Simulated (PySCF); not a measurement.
AlEt2(CN), C₅H₁₀AlN.
Geometry (PBE0-D3(BJ)/def2-SVP, Å), atoms numbered from 1 in this order:
```xyz
17
C5H10AlN angstrom
Al    -0.0206   -0.0775   -0.0602
C      1.8877   -0.1616    0.3527
C      2.3612   -1.3828    1.1429
H      2.1788    0.7761    0.8611
H      2.4140   -0.1140   -0.6217
H      3.4541   -1.3855    1.2857
H      1.9066   -1.4246    2.1455
H      2.0958   -2.3246    0.6379
C     -1.0640    1.5109   -0.5141
C     -2.5133    1.2844   -0.9461
H     -0.5049    2.0613   -1.2950
H     -1.0226    2.1850    0.3636
H     -3.0334    2.2313   -1.1644
H     -2.5784    0.6629   -1.8531
H     -3.0961    0.7641   -0.1698
C     -0.9731   -1.7902   -0.0479
N     -1.5203   -2.8159   -0.0571
```

Computed at PBE0/pcSseg-1 (pcSseg-2 on Al) (PySCF, non-relativistic), with Q(27Al) = 0.1466 b, Q(14N) = 0.02044 b: Al1, 27Al (I = 5/2): χzz = 48.61 MHz, η = 0.527; N17, 14N (I = 1): χzz = -5.672 MHz, η = 0.126.

Q: Where would the pure quadrupole (NQR) lines of 27Al at Al1 fall for the rigid, isolated species?

A: From the eigenvalues of H = χ/[4I(2I − 1)] × [3Iz² − I(I + 1) + η(Ix² − Iy²)], steps between neighbouring levels, labelled as for η = 0: ±1/2↔±3/2 9.225 MHz, ±3/2↔±5/2 13.90 MHz (aluminium bonded to 3 C).

Q: Find the zero-field quadrupole resonance frequencies of 14N at N17.

A: From ν± = (3/4)|χ|(1 ± η/3) and ν0 = |χ|η/2: ν+ 4.432 MHz, ν− 4.076 MHz, ν0 0.356 MHz (nitrogen bonded to C).

In a crystal, neighbours and librations shift these lines. These gradients aren't converged with respect to the basis.

One conformer stands for the species.

Timing: the PBE0/pcSseg-1 Al:pcSseg-2 NMR shielding run behind this (17 atoms in its input) took 53 s on one thread of Intel Xeon at 2.7 GHz, with a peak memory of 1.1 GiB. The host was shared with other jobs.
